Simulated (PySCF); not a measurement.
Several orderings of computed values.

All species are isolated and taken at one optimised geometry, non-relativistic unless stated. Electronic properties by PySCF.

Dipoles, sizes and rotational constants follow the conformer. The torsions of the flexible species, by atom-mapped SMILES:
- `[CH2:1]=[CH:2][Si@@H:3]([N:4]=[CH2:5])[N:6]([SiH3:7])[SiH3:8]`: C1–C2–Si3–N4 10°, C2–Si3–N4–C5 125°, C2–Si3–N6–Si7 -1°
- `[CH2:1]=[C:2]([C:3](=[O:4])[OH:5])[C:6]([F:7])([F:8])[F:9]`: C1–C2–C3–O4 -179°, C1–C2–C6–F7 -1°, H–O5–C3–C2 180°
- `[CH2:1]=[CH:2][P:3]([CH2:4][N:5]([CH3:6])[CH3:7])[C:8]([F:9])([F:10])[F:11]`: C1–C2–P3–C4 -43°, C2–P3–C4–N5 79°, P3–C4–N5–C6 -165°, C2–P3–C8–F9 171°
- `[CH2:1]=[C:2]([CH3:3])[CH:4]=[C:5]([CH:6]=[O:7])[CH:8]=[O:9]`: C1–C2–C4–C5 172°, C4–C5–C6–O7 11°, C4–C5–C8–O9 152°
- `[CH2:1]=[C:2]([CH3:3])[SiH2:4][Si@H:5]([O:6][CH3:7])[O:8][SiH3:9]`: C1–C2–Si4–Si5 -116°, C2–Si4–Si5–O6 -93°, Si4–Si5–O6–C7 -162°, Si4–Si5–O8–Si9 72°
- `[N:1]#[C:2][CH2:3][CH2:4][SiH2:5][N:6]([SiH3:7])[SiH3:8]`: C2–C3–C4–Si5 -66°, C3–C4–Si5–N6 -49°, C4–Si5–N6–Si7 113°
- `[N:1]#[C:2][CH2:3][Si@@H:4]([Cl:5])[CH2:6][CH2:7][SiH3:8]`: C2–C3–Si4–Cl5 -72°, C3–Si4–C6–C7 -174°, Si4–C6–C7–Si8 179°
- `[CH3:1][CH2:2][O:3][Si@H:4]([CH:5]=[O:6])[CH:7]([SiH3:8])[SiH3:9]`: C1–C2–O3–Si4 -149°, C2–O3–Si4–C5 178°, O3–Si4–C5–O6 178°, O3–Si4–C7–Si8 56°
- `[CH3:1][S:2](=[O:3])(=[O:4])[CH2:5][c:6]1[cH:7][cH:8][cH:9][cH:10][cH:11]1`: C1–S2–C5–C6 53°, S2–C5–C6–C7 -106°

The conformers of `C#C[Si@@H]1O[SiH2]N(C)[Si@@H]1[SiH3]` aren't listed.

(1) Rank by smallest rotational constant, lowest first (GFN2-xTB).
A. `C=C(C)[SiH2][Si@H](OC)O[SiH3]`
B. `C=C(C)C=C(C=O)C=O`
C. `C=C(C(=O)O)C(F)(F)F`
D. `C=C[Si@@H](N=C)N([SiH3])[SiH3]`
E. `FC(P(C=C)CN(C)C)(F)F`
F. `[O-]/C(F)=C(/C#N)F`

(2) Give the two extremes of that set in cm⁻¹.

(3) Rank by dipole moment, highest first (PBE0/pcSseg-1 at GFN2-xTB geometries).
A. `CCO[Si@H](C=O)C([SiH3])[SiH3]`
B. `C=C(C)[SiH2][Si@H](OC)O[SiH3]`
C. `N#CC[Si@@H](Cl)CC[SiH3]`
D. `C=CP(CN(C)C)C(F)(F)F`
E. `[SiH3]N([SiH2]CCC#N)[SiH3]`

(4) Rank by HOMO energy, lowest first (PBE0/pcSseg-1 at GFN2-xTB geometries).
A. `C=C(C)C=C(C=O)C=O`
B. `C=CP(CN(C)C)C(F)(F)F`
C. `C=C[Si@@H](N=C)N([SiH3])[SiH3]`
D. `CS(=O)(=O)Cc1ccccc1`

(5) Rank by HOMO–LUMO gap, lowest first (PBE0/pcSseg-1 at GFN2-xTB geometries).
A. `CCO[Si@H](C=O)C([SiH3])[SiH3]`
B. `C=C(C)C=C(C=O)C=O`
C. `C#C[Si@@H]1O[SiH2]N(C)[Si@@H]1[SiH3]`
D. `N#CCC[SiH2]N([SiH3])[SiH3]`
E. `C=CP(CN(C)C)C(F)(F)F`
F. `C=C(C(=O)O)C(F)(F)F`

Results:

(1) A (0.416 GHz), E (0.539 GHz), D (0.676 GHz), B (0.786 GHz), C (1.064 GHz), F (1.497 GHz).

(2) `C=C(C)[SiH2][Si@H](OC)O[SiH3]`: 0.0139 cm⁻¹; `N#C/C(F)=C(/[O-])F`: 0.0500 cm⁻¹.

(3) C (4.14 D), E (3.70 D), A (3.09 D), D (2.89 D), B (1.30 D).

(4) D (-7.43 eV), A (-7.29 eV), C (-6.90 eV), B (-6.62 eV).

(5) B (4.36 eV), A (5.35 eV), C (5.85 eV), E (6.27 eV), F (6.58 eV), D (7.32 eV).

Cost: 11 timed runs behind this (PBE0/pcSseg-1 NMR shielding; inputs of 7 to 23 atoms) took 8.2 s to 2.8 min of wall time each (median 65 s), on one thread of various Arm Neoverse and Intel Xeon processors (where recorded). Some hosts were shared with other jobs.
